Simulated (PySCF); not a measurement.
Geometry:
```tsv
atom	x (Å)	y (Å)	z (Å)
B1	-0.003	-0.006	0.152
C2	-0.010	0.008	1.713
O3	-0.011	0.020	2.845
C4	1.578	0.003	-0.271
H5	1.597	0.006	-1.374
H6	2.135	-0.888	0.061
H7	2.126	0.898	0.065
C8	-0.799	1.354	-0.291
H9	-0.827	1.346	-1.394
H10	-0.293	2.284	0.014
H11	-1.842	1.399	0.059
C12	-0.782	-1.380	-0.274
H13	-1.831	-1.421	0.059
H14	-0.278	-2.301	0.060
H15	-0.791	-1.397	-1.377
```

Geometry: PBE0-D3(BJ)/def2-SVP; GIAO shifts from PySCF, gas phase, non-relativistic, averaged over equivalent atoms.

At PBE0/pcSseg-1 (147 basis functions, 18 s wall time on 1 thread of an Arm Neoverse V1, shared host):
```
                          atoms  δ (ppm)
                             B1    -38.0
                             C2    194.7
                      C4/C8/C12      8.7
                             O3    379.4
H5/H6/H7/H9/H10/H11/H13/H14/H15     0.12
```

Scale: $^{11}$B (σ = 100.73 ppm) vs BF3·OEt2; TMS for $^{13}$C (σ = 184.41 ppm), $^{1}$H (σ = 31.27 ppm); $^{17}$O (σ = 334.56 ppm) vs H2O (reference shieldings calculated alike).

Q: Predict the values at KT2/pcSseg-1 on the same geometry.

A: 
```json
{"atoms": "B1", "δ at KT2/pcSseg-1": "-38.4", "change": "-0.4"}
{"atoms": "C2", "δ at KT2/pcSseg-1": "177.2", "change": "-17.5"}
{"atoms": "C4/C8/C12", "δ at KT2/pcSseg-1": "9.7", "change": "+1.0"}
{"atoms": "O3", "δ at KT2/pcSseg-1": "358.9", "change": "-20.5"}
{"atoms": "H5/H6/H7/H9/H10/H11/H13/H14/H15", "δ at KT2/pcSseg-1": "0.18", "change": "+0.06"}
```

Referencing at the same level of theory: $^{11}$B (σref 99.90) vs BF3·OEt2; $^{13}$C (σref 183.22) and $^{1}$H (σref 31.18) vs TMS; $^{17}$O (σref 330.66) vs H2O.

The largest change is at O3 (oxygen bonded to C). Cost: 147 basis functions, 21 s wall time on 1 thread of an Arm Neoverse V1, shared host.

A carbon bonded to boron is broadened by the quadrupolar boron nucleus and is often missing from a measured spectrum. Unscaled 17O shifts of doubly bonded oxygen tend to come out too high, by tens of ppm or more. Experimental scales use liquid or dissolved standards, which lie at an offset from isolated H2O (liquid H2O: subtract about 36 ppm).
